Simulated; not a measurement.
Reactions of diethylzinc (DEZ).

Gas-phase electronic energies from the program, PBE0-D4/def2-TZVP geometries. CCSD(T)/CBS adds triple-zeta CCSD(T) − MP2 to the extrapolated MP2 energy (def2 sets, frozen cores). This one scheme is used for every species. Functionals use def2-TZVPP. B3LYP here is the variant with VWN-RPA as its local correlation; programs differ in this. Elements past krypton have def2 core potentials. For Cd, Ge, In, Se outer-core shells are correlated without core-valence functions, which leaves a few kJ/mol of doubt a bond. Scalar relativity is left out up to krypton. Each species was taken in one conformer, which may not be the lowest.

```json
{"reaction": "diethylzinc + `Sc1ccccc1` → `CCSc1ccccc1` + `C[CH2][ZnH]`", "B3LYP-D4 (kcal/mol)": "1.1", "r2SCAN-D4 (kcal/mol)": "1.6", "CCSD(T)/CBS(def2) (kcal/mol)": "2.2"}
{"reaction": "diethylzinc + `COCN` → `CNCOC` + `C[CH2][Zn][CH3]`", "B3LYP-D4 (kcal/mol)": "1.6", "r2SCAN-D4 (kcal/mol)": "1.7", "CCSD(T)/CBS(def2) (kcal/mol)": "2.1"}
{"reaction": "diethylzinc + `[CH3][In]([Cl])[Cl]` → `C[CH2][Zn][CH3]` + `C[CH2][In]([Cl])[Cl]`", "B3LYP-D4 (kcal/mol)": "-2.3", "r2SCAN-D4 (kcal/mol)": "-2.3", "CCSD(T)/CBS(def2) (kcal/mol)": "-2.6"}
{"reaction": "diethylzinc + `C=CCCC` → `C[CH2][Zn][CH3]` + `C=CCCCC`", "B3LYP-D4 (kcal/mol)": "-4.3", "r2SCAN-D4 (kcal/mol)": "-4.5", "CCSD(T)/CBS(def2) (kcal/mol)": "-4.7"}
{"reaction": "diethylzinc + `[NH2][GeH3]` → `CC[NH][GeH3]` + `C[CH2][ZnH]`", "B3LYP-D4 (kcal/mol)": "8.5", "r2SCAN-D4 (kcal/mol)": "9.6", "CCSD(T)/CBS(def2) (kcal/mol)": "10.0"}
{"reaction": "diethylzinc + `BNB` → `BN(B)CC` + `C[CH2][ZnH]`", "B3LYP-D4 (kcal/mol)": "7.5", "r2SCAN-D4 (kcal/mol)": "8.3", "CCSD(T)/CBS(def2) (kcal/mol)": "8.5"}
{"reaction": "diethylzinc + `[OH][GeH3]` → `C[O][GeH3]` + `C[CH2][Zn][CH3]`", "B3LYP-D4 (kcal/mol)": "6.7", "r2SCAN-D4 (kcal/mol)": "7.4", "CCSD(T)/CBS(def2) (kcal/mol)": "8.3"}
{"reaction": "diethylzinc + `N=C[SeH]` → `CC[Se]C=N` + `C[CH2][ZnH]`", "B3LYP-D4 (kcal/mol)": "-0.9", "r2SCAN-D4 (kcal/mol)": "-0.9", "CCSD(T)/CBS(def2) (kcal/mol)": "-0.1"}
{"reaction": "diethylzinc + CH₄ → `C[CH2][Zn][CH3]` + ethane", "B3LYP-D4 (kcal/mol)": "-2.6", "r2SCAN-D4 (kcal/mol)": "-2.7", "CCSD(T)/CBS(def2) (kcal/mol)": "-2.8"}
{"reaction": "diethylzinc + `[OH][Cd][OH]` → `C[O][Cd][OH]` + `C[CH2][Zn][CH3]`", "B3LYP-D4 (kcal/mol)": "8.9", "r2SCAN-D4 (kcal/mol)": "9.4", "CCSD(T)/CBS(def2) (kcal/mol)": "11.4"}
```

Largest T1 diagnostic: 0.017, for `C[O][Cd][OH]`.

Wall-clock times of runs on species here (5 to 19 atoms): PBE0-D4/def2-TZVPP single point (23 runs), 0.25 to 15 s each on 2 to 4 threads, plus one NVIDIA H100 GPU for 4 of the runs; r2SCAN-D4/def2-TZVPP single point (23 runs), 0.6 to 18 s each on 2 to 4 threads, plus one NVIDIA H100 GPU for 4 of the runs; PBE0-D4/def2-TZVP relaxation (23 runs), 0.85 to 59 s each on 2 to 4 threads, plus one NVIDIA H100 GPU for 8 of the runs; PBE0-D4/def2-TZVP vibrational analysis (18 runs), 1.7 s to 2.8 min each on 2 to 4 threads, plus one NVIDIA H100 GPU for 5 of the runs. They ran on various AMD EPYC, Arm Neoverse and Intel Xeon processors (where recorded). Some hosts and some GPUs were shared, and the program was a development build.
